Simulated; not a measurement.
Polarisability of neutral uranium, [Rn] 5f3 6d1 7s2, at imaginary frequency. All-electron calculation, scalar-relativistic Kohn-Sham, exchange-only LDA, spin-unpolarised, spherical densities, finite nucleus; Fermi nuclear charge, rms radius 5.8571 fm. Program: a radial shooting solver on a logarithmic mesh with Libxc functionals. Response by self-consistent Sternheimer equations with the Hartree and adiabatic exchange-only LDA kernel, the relativistic mass of each level held fixed and spin-orbit coupling left out.

w (hartree),alpha1(iw) (bohr^3)
0.00266,172.2
0.0143,167.0
0.0360,149.1
0.0697,122.0
0.118,89.56
0.186,59.53
0.280,37.61
0.413,23.59
0.605,14.92
0.892,9.348
1.35,5.581
2.12,3.037
3.59,1.432
6.94,0.5219
17.5,0.1157

Static values: alpha1 = 172.4 bohr^3 (25.55 angstrom^3; uncoupled 381.7). Recommended static value: 129 bohr^3 (Schwerdtfeger and Nagle, 2023 table).

Beside tabulated values, note that spin-unpolarised runs miss the spin-polarisation part of the exchange energy of open shells.

The run behind this took 1.6 s of wall time on one thread (processor not recorded).
